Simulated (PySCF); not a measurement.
# Ds⁸⁰⁺: ionisation energy

Ds⁸⁰⁺ [Ar] 3d10 4s2 (1S) → Ds⁸¹⁺ [Ar] 3d10 4s1 (2S), as a difference of total energies. Computed with PySCF 2.14 in an uncontracted even-tempered set (17 s from 17 bohr⁻², ratio 2.5; 14 p from 22 bohr⁻², ratio 2.5; 7 d from 38 bohr⁻², ratio 2.5; 4 f from 94 bohr⁻², ratio 2.7; 4 g from 140 bohr⁻², ratio 2.7), with scalar relativity by spin-free X2C-1e. Correlated levels: outer shells: [Ne] frozen; virtual orbitals above 40 to 60 times the deepest correlated orbital energy dropped. The calculations carry no spin-orbit coupling.

```json
{"method": "UHF", "ionisation energy (eV)": "7635.6"}
{"method": "LDA", "ionisation energy (eV)": "7649.2"}
{"method": "PBE", "ionisation energy (eV)": "7652.4"}
{"method": "PBE0", "ionisation energy (eV)": "7648.5"}
{"method": "r2SCAN", "ionisation energy (eV)": "7641.6"}
{"method": "M06-L", "ionisation energy (eV)": "7638.4"}
{"method": "BHandHLYP", "ionisation energy (eV)": "7644.6"}
{"method": "MP2 (outer shells)", "ionisation energy (eV)": "7638.6"}
{"method": "SCS-MP2 (outer shells)", "ionisation energy (eV)": "7638.4"}
```

**Question.** How much does correlation contribute at MP2 (outer shells)?

**Answer.** 7638.6 − (7635.6) = 3.0 eV, measured against UHF.

Breit and QED terms and the two-electron picture change are absent.

For comparison: 7640 ± 150 eV (theoretical estimate listed by NIST; NIST Atomic Spectra Database, ionization energies).
